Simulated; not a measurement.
Values are calculated unless marked as measured or tabulated.
All-electron atom: Pr I in [Xe] 4f3 6s2 (the NIST ground configuration). Code: a radial shooting solver on a logarithmic mesh with Libxc functionals. Model: scalar-relativistic Kohn-Sham, r2SCAN, spin-polarised, spherical densities, finite nucleus; open shells are filled with parallel spins first (spin-orbit coupling, left out, can overturn this in heavy ions); meta-GGA in the generalised Kohn-Sham scheme; Fermi nuclear charge, rms radius 4.8919 fm.

Local quantities along the radius. ELF = 1/(1 + alpha^2) is the electron localisation function; alpha = (tau - tau_W)/tau_unif compares the Pauli kinetic energy density with that of the uniform gas (summed over spins); r v_xc is r times the local exchange-correlation potential of spin up (hartree bohr, multiplicative part alone); 4 pi r^2 rho is in e/bohr. tau is taken from the large components.

r (bohr)	ELF	alpha	r v_xc	4 pi r^2 rho
0.0008483	0.999	0.02392	-0.1062	2.243
0.001159	0.999	0.02402	-0.1226	3.799
0.001583	0.999	0.02487	-0.1458	6.346
0.002163	0.999	0.02674	-0.1773	10.41
0.002932	0.999	0.03004	-0.2171	16.45
0.004005	0.999	0.03590	-0.2686	25.43
0.005471	0.998	0.04629	-0.3311	37.55
0.007475	0.996	0.06579	-0.4041	52.09
0.01021	0.989	0.1059	-0.4859	66.47
0.01395	0.962	0.1985	-0.5758	76.17
0.01906	0.842	0.4328	-0.6558	77.10
0.02583	0.526	0.9500	-0.5862	71.17
0.03529	0.323	1.448	-0.6666	68.98
0.04821	0.483	1.035	-0.8153	81.92
0.06586	0.725	0.6158	-1.030	100.2
0.08998	0.679	0.6872	-1.091	96.86
0.1229	0.363	1.323	-1.012	77.42
0.1679	0.477	1.048	-1.238	81.02
0.2276	0.748	0.5797	-1.478	87.07
0.3109	0.533	0.9351	-1.244	54.09
0.4248	0.228	1.840	-0.9086	32.53
0.5803	0.720	0.6236	-1.601	38.96
0.7928	0.622	0.7790	-1.479	26.77
1.083	0.286	1.581	-1.204	12.37
1.48	0.578	0.8537	-1.274	8.323
2.005	0.630	0.7671	-1.126	4.538
2.74	0.163	2.266	-0.6498	1.494
3.743	0.229	1.835	-0.9085	0.7129
5.113	0.900	0.3339	-0.8293	0.4398
6.985	0.978	0.1497	-0.6627	0.1376
9.543	0.918	0.2998	0.5982	0.01583
13.04	0.106	2.908	-0.6002	0.0005509

On this mesh the ELF has minima near r = 0.035, 0.14, 0.42, 1.1, 3.2 bohr, which separate the shells, and maxima near 0.077 (0.75), 0.23 (0.75), 0.68 (0.74), 1.7 (0.68), 7.0 (0.98).

The run behind this took 1.6 s of wall time on one thread (processor not recorded).
